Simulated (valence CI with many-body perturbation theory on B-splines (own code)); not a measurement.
**E1 transitions of Fr⁸⁰⁺**

Computed by valence CI with perturbative core correlation (CI+MBPT): five valence electrons over a frozen Dirac-Fock core [He], a basis of 9 s, 9 p, 8 d, 6 f, 3 g, 1 h functions for each j, with the one-electron correlation potential Σ1, the two-electron term Σ2, the three-electron term Σ3, Breit, model QED; selected CI, second order for the rest (own B-spline code, finite nucleus).

The last digits are not significant, and no measured levels were compared; by estimate large intervals hold to a few tenths of a per cent, small ones and those within an open d or f shell to about a per cent. Among the levels kept, up to 1200 cm⁻¹ of a level comes from second order outside the variational space, and about a tenth of that is noise between levels of different J, which matters for small intervals.

Lines 51 to 100 of 257 in falling wavelength, among levels below 136860 × 10³ cm⁻¹, chosen from the strongest by gf and those to the six lowest levels. Wavelengths and rates use the calculated energies. Electric multipoles are in the length gauge, E1 and E2 with the static RPA response of the core. Weak lines are less certain than strong ones. Lines between different terms over intervals too small for the method are left out, as are lines whose strength nearly cancels. The highest levels of a list are the least certain.

Levels are named by their leading jj configuration (3d3/2^4 stands for four electrons in 3d with j = 3/2), which in mixed levels can hold well under half, so a name can repeat and another be missing. Letters in brackets count levels of one name in rising energy.

```csv
λ vac (Å),Upper,Lower,A (s⁻¹),S (a.u.)
12.21,(2s^2 2p1/2 2p3/2 3d3/2) J=7/2,(2s^2 2p1/2 2p3/2 3p1/2) J=5/2,5.09e+12,3.66e-02
12.21,(2s^2 2p1/2 2p3/2 3p3/2) J=3/2 [a],(2s^2 2p1/2 2p3/2 3s) J=5/2,7.94e+11,2.85e-03
12.20,(2s^2 2p1/2 2p3/2 3d3/2) J=3/2 [a],(2s^2 2p1/2 2p3/2 3p1/2) J=1/2,2.83e+12,1.02e-02
12.20,(2s 2p1/2^2 2p3/2 3d3/2) J=1/2 [a],(2s 2p1/2^2 2p3/2 3p1/2) J=3/2 [a],5.29e+12,9.48e-03
12.19,(2s^2 2p1/2 2p3/2 3p3/2) J=1/2 [a],(2s^2 2p1/2 2p3/2 3s) J=1/2,4.86e+12,8.70e-03
12.14,(2s^2 2p1/2 2p3/2 3p3/2) J=7/2,(2s^2 2p1/2 2p3/2 3s) J=5/2,7.57e+12,5.35e-02
12.14,(2s 2p1/2^2 2p3/2 3d3/2) J=1/2 [b],(2s 2p1/2^2 2p3/2 3p1/2) J=1/2,4.57e+12,8.08e-03
12.13,(2s^2 2p1/2 2p3/2 3p3/2) J=3/2 [a],(2s^2 2p1/2 2p3/2 3s) J=1/2,2.06e+12,7.27e-03
12.10,(2s^2 2p1/2 2p3/2 3p3/2) J=5/2 [a],(2s^2 2p1/2 2p3/2 3s) J=3/2 [a],7.56e+12,3.97e-02
12.09,(2s^2 2p1/2 2p3/2 3d3/2) J=1/2 [a],(2s^2 2p1/2 2p3/2 3p1/2) J=1/2,4.64e+12,8.09e-03
12.08,(2s 2p1/2^2 2p3/2 3p3/2) J=5/2 [a],(2s 2p1/2^2 2p3/2 3s) J=3/2 [a],3.06e+12,1.60e-02
12.04,(2s 2p1/2^2 2p3/2 3p3/2) J=7/2,(2s 2p1/2^2 2p3/2 3s) J=5/2,7.01e+12,4.83e-02
12.01,(2s 2p1/2^2 2p3/2 3p3/2) J=1/2 [a],(2s 2p1/2^2 2p3/2 3s) J=3/2 [a],6.52e+12,1.12e-02
12.00,(2s^2 2p1/2 2p3/2 3d3/2) J=5/2 [b],(2s^2 2p1/2 2p3/2 3p1/2) J=5/2,1.81e+12,9.25e-03
11.98,(2s^2 2p1/2 2p3/2 3p3/2) J=3/2 [a],(2s^2 2p1/2 2p3/2 3s) J=3/2 [a],1.01e+12,3.45e-03
11.96,(2s 2p1/2^2 2p3/2 3p3/2) J=3/2 [b],(2s 2p1/2^2 2p3/2 3s) J=3/2 [b],3.51e+12,1.19e-02
11.94,(2s^2 2p1/2^2 3p3/2) J=3/2,(2s^2 2p1/2^2 3s) J=1/2,8.03e+12,2.70e-02
11.93,(2s^2 2p1/2 2p3/2 3d3/2) J=3/2 [b],(2s^2 2p1/2 2p3/2 3p1/2) J=5/2,1.17e+12,3.94e-03
11.92,(2s^2 2p1/2 2p3/2 3p3/2) J=3/2 [b],(2s^2 2p1/2 2p3/2 3s) J=3/2 [b],2.46e+12,8.24e-03
11.90,(2s 2p1/2^2 2p3/2 3p3/2) J=3/2 [a],(2s 2p1/2^2 2p3/2 3s) J=5/2,1.56e+12,5.18e-03
11.82,(2s^2 2p1/2 2p3/2 3p3/2) J=5/2 [b],(2s^2 2p1/2 2p3/2 3s) J=3/2 [b],4.07e+12,1.99e-02
11.82,(2s^2 2p1/2 2p3/2 3p3/2) J=3/2 [b],(2s^2 2p1/2 2p3/2 3s) J=5/2,8.62e+11,2.81e-03
11.82,(2s 2p1/2^2 2p3/2 3p3/2) J=3/2 [b],(2s 2p1/2^2 2p3/2 3s) J=1/2,4.55e+12,1.48e-02
11.80,(2s^2 2p1/2 2p3/2 3d3/2) J=3/2 [b],(2s^2 2p1/2 2p3/2 3p1/2) J=3/2 [a],8.37e+11,2.71e-03
11.75,(2s 2p1/2^2 2p3/2 3p3/2) J=1/2 [b],(2s 2p1/2^2 2p3/2 3s) J=1/2,6.55e+12,1.05e-02
11.75,(2s^2 2p1/2 2p3/2 3p3/2) J=3/2 [b],(2s^2 2p1/2 2p3/2 3s) J=1/2,2.52e+12,8.08e-03
11.72,(2s^2 2p1/2 2p3/2 3p3/2) J=5/2 [b],(2s^2 2p1/2 2p3/2 3s) J=5/2,4.25e+12,2.03e-02
11.66,(2s 2p1/2^2 2p3/2 3p3/2) J=5/2 [a],(2s 2p1/2^2 2p3/2 3s) J=5/2,4.41e+12,2.07e-02
11.65,(2s^2 2p1/2 2p3/2 3d3/2) J=1/2 [b],(2s^2 2p1/2 2p3/2 3p1/2) J=3/2 [a],1.52e+12,2.38e-03
11.61,(2s^2 2p1/2 2p3/2 3p3/2) J=3/2 [b],(2s^2 2p1/2 2p3/2 3s) J=3/2 [a],2.81e+12,8.68e-03
11.49,(2s^2 2p1/2 2p3/2 3p3/2) J=1/2 [b],(2s^2 2p1/2 2p3/2 3s) J=3/2 [b],7.15e+12,1.07e-02
11.33,(2s^2 2p1/2 2p3/2 3p3/2) J=1/2 [b],(2s^2 2p1/2 2p3/2 3s) J=1/2,2.24e+12,3.22e-03
11.17,(2s 2p1/2^2 2p3/2 3p3/2) J=5/2 [b],(2s 2p1/2^2 2p3/2 3s) J=3/2 [a],8.39e+11,3.46e-03
4.937,(2s^2 2p3/2^3) J=3/2,(2s 2p1/2^2 2p3/2^2) J=1/2,5.80e+10,1.38e-05
4.686,(2s^2 2p3/2^3) J=3/2,(2s 2p1/2^2 2p3/2^2) J=5/2,6.97e+10,1.42e-05
3.652,(2s 2p1/2 2p3/2^3) J=3/2 [a],(2s^2 2p1/2 2p3/2^2) J=1/2,3.94e+11,3.79e-05
3.594,(2s 2p1/2^2 2p3/2^2) J=5/2,(2s^2 2p1/2^2 2p3/2) J=3/2,1.54e+13,2.11e-03
3.578,(2s 2p1/2 2p3/2^3) J=3/2 [a],(2s^2 2p1/2 2p3/2^2) J=5/2,1.59e+12,1.44e-04
3.555,(2s 2p1/2 2p3/2^3) J=3/2 [a],(2s^2 2p1/2 2p3/2^2) J=3/2,4.77e+13,4.23e-03
3.534,(2s 2p1/2 2p3/2^3) J=5/2,(2s^2 2p1/2 2p3/2^2) J=5/2,4.64e+13,6.06e-03
3.515,(2s 2p1/2 2p3/2^3) J=1/2,(2s^2 2p1/2 2p3/2^2) J=1/2,3.32e+13,1.42e-03
3.512,(2s 2p1/2 2p3/2^3) J=5/2,(2s^2 2p1/2 2p3/2^2) J=3/2,3.10e+12,3.98e-04
3.510,(2s 2p1/2 2p3/2^3) J=3/2 [b],(2s^2 2p1/2 2p3/2^2) J=1/2,3.12e+13,2.66e-03
3.508,(2s 2p1/2^2 2p3/2 3p3/2) J=5/2 [b],(2s^2 2p1/2^2 3p3/2) J=3/2,6.31e+13,8.06e-03
3.507,(2p1/2 2p3/2^4) J=1/2,(2s 2p1/2 2p3/2^3) J=3/2 [b],1.33e+14,5.67e-03
3.506,(2p1/2^2 2p3/2^3) J=3/2,(2s 2p1/2^2 2p3/2^2) J=3/2,9.81e+13,8.35e-03
3.505,(2p1/2^2 2p3/2^3) J=3/2,(2s 2p1/2^2 2p3/2^2) J=1/2,2.34e+13,1.99e-03
3.501,(2p1/2 2p3/2^4) J=1/2,(2s 2p1/2 2p3/2^3) J=1/2,6.45e+13,2.73e-03
3.500,(2s 2p1/2^2 2p3/2 3d3/2) J=3/2 [b],(2s^2 2p1/2^2 3d3/2) J=3/2,6.50e+13,5.51e-03
3.497,(2s 2p3/2^4) J=1/2,(2s^2 2p3/2^3) J=3/2,1.02e+14,4.32e-03
```

Cost: the calculation behind this took 5 min (wall time) on one thread of Arm Neoverse N1. The host was shared with other jobs.
